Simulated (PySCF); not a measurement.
What settings do to a single point of [Ta(NCO)4]+

The sound run of [Ta(NCO)4]+ (singlet) uses PySCF 2.14.0, RKS BP86, Ta def2-SVP with ECP60, N def2-SVP, C def2-SVP, O def2-SVP; non-relativistic Hamiltonian with scalar-relativistic core potentials where named; density fitting; no spin-orbit coupling, grid (50, 194), threshold 1e-8 Eh and 55 cycles, at the relaxed geometry:

```xyz
13

Ta    0.0000    0.0000    0.0000
N     1.1146    1.1146    1.1146
C     1.8288    1.8288    1.8288
O     2.5012    2.5012    2.5012
N    -1.1146   -1.1146    1.1146
C    -1.8288   -1.8288    1.8288
O    -2.5012   -2.5012    2.5012
N     1.1146   -1.1146   -1.1146
C     1.8288   -1.8288   -1.8288
O     2.5012   -2.5012   -2.5012
N    -1.1146    1.1146   -1.1146
C    -1.8288    1.8288   -1.8288
O    -2.5012    2.5012   -2.5012
```

There Ta1 has a Mulliken charge of 1.31 e and the dipole about the centre of mass is 0.00 D. Each run below changes one thing and starts from free metal ions and neutral atoms unless it says otherwise; with 55 cycles, smearing, a level shift and second-order steps follow where DIIS fails, and their cycles count. Energy shifts count from the sound run.

```
         change    outcome  cycles  energy shift (eV)  largest force component (eV/Å)  charge on Ta1 (e)  dipole about the centre of mass (D)
threshold 1e-05  converged       9             0.0000                            0.01               1.31                                 0.00
```

Task: One further run converged with energy shift (eV) 8.40, largest force component (eV/Å) 5.35, charge on Ta1 (e) 1.41, dipole about the centre of mass (D) 0.00. Which change was it?
A. all coordinates × 1.12
B. start from the bare core Hamiltonian, limit 62 cycles
C. grid (10, 14)

Result: A.

Task: And the other changes listed?

Result: 
```json
{"change": "grid (10, 14)", "outcome": "converged", "cycles": "11", "energy shift (eV)": "-6.81", "largest force component (eV/Å)": "4.49", "charge on Ta1 (e)": "0.24", "dipole about the centre of mass (D)": "0.00"}
{"change": "start from the bare core Hamiltonian, limit 62 cycles", "outcome": "converged", "cycles": "16", "energy shift (eV)": "0.0000", "largest force component (eV/Å)": "0.01", "charge on Ta1 (e)": "1.31", "dipole about the centre of mass (D)": "0.00"}
```

Unsound on purpose, so not properties of the compound: grid (10, 14).

Forces carry noise of the integration grid, about 0.01 to 0.03 eV/Å.

No other spin state of this charge was computed.

Timing: 6 timed runs behind this (inputs of 13 atoms) needed 5.7 to 37 s of wall time each (median 9.6 s), on 4 threads of Arm Neoverse V2. The hosts were shared, so the times are rough.
